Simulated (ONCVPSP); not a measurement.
# Lr: ONCV pseudisation with PBE, non-relativistic reference atom.

```
Element                 : lawrencium
Generator               : ONCVPSP 4.0.1
Type                    : optimised norm-conserving Vanderbilt (ONCV)
Functional              : PBE
Relativity              : non-relativistic
Frozen core             : [Xe] 4f14 5d10
Valence charge          : 25
Reference configuration : 5f14 6s2 6p6 7s2 7p1
Partial waves           : 6s+7s: rc 2.20 bohr, ncon 4, nbas 7, qcut 4.4 1/bohr, 3 projectors, debl 2.5 Ha; 6p+7p: rc 2.10 bohr, ncon 4, nbas 7, qcut 7.2 1/bohr, 2 projectors; d scattering state at 0.07 Ha: rc 1.85 bohr, ncon 5, nbas 8, qcut 5.2 1/bohr, 2 projectors, debl 1.5 Ha; 5f: rc 1.40 bohr, ncon 4, nbas 8, qcut 12 1/bohr, local
Local potential         : the f channel
Core correction         : polynomial model core, fcfact 0.6
```

In the d channel the program set the typed energies aside and used 0.050, 1.550 Ha.

Poles of the logarithmic derivatives, all-electron (AE) and pseudo (PS). s: poles at -1.5, 4.1 (AE) and -1.5, 4.1 (PS) Ha. p: poles at -0.5 (AE) and -0.5 (PS) Ha. d: poles at 2.1 (AE) and 2.1, 3.5 (PS) Ha. f: poles at -0.3 (AE) and -0.2 (PS) Ha. Test radii: s 2.24, p 2.13, d 1.88, f 1.42 bohr.

* Cutoffs needed: 61 Ha and 67 Ha (the cutoffs (Ha) at which the residual kinetic energy of the hardest occupied pseudo-wave falls to 1 and 0.1 mHa per electron)
* Ghost test: ghosts flagged at negative energy: s at -186.9 eV, p at -99.9 eV (a further GHOST(-) flag falls on a real empty level of the atom); GHOST(+) flagged for d at 93.9 eV, s at 311.4 eV; a true bound ghost makes a file unfit for plane-wave use
* Largest excitation error: -2.5 meV (all-electron minus pseudo) for 5f14 6s2 6p6 7s0 7p0, out of 4 test configurations
* rms error of d²Exc/dni dnj: 3.25 mHa without and 1.27 mHa with the model core

The ONCVPSP run behind this needed 4.2 s of wall time on one thread (processor not recorded).
